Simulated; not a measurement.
The gradient vanishes at this geometry of C3H5Ga (drawn as [GaH2][CH]1C=C1) (point group Cs).

```xyz
9

Ga     1.4611    -0.6623    -0.5403
C     -0.3940    -0.4596     0.0935
C     -1.2140     0.8051    -0.2120
C     -0.8084     0.7045     1.0087
H      2.3360     0.6483    -0.7227
H      2.0870    -2.0816    -0.8665
H     -0.9764    -1.3866     0.2107
H     -1.7456     1.3398    -0.9898
H     -0.7459     1.0922     2.0184
```
Charge 0, spin multiplicity 1.

Question: Is this stationary point a minimum or a saddle point for PBE/def2-TZVP, restricted as run? Give the evidence from the Hessian.

Answer: Minimum. Modes (cm⁻¹): 134, 192, 199, 413, 535, 572 (the lowest ones). The multiplicity was held at 1; other spin states were not compared, and one may lie lower.
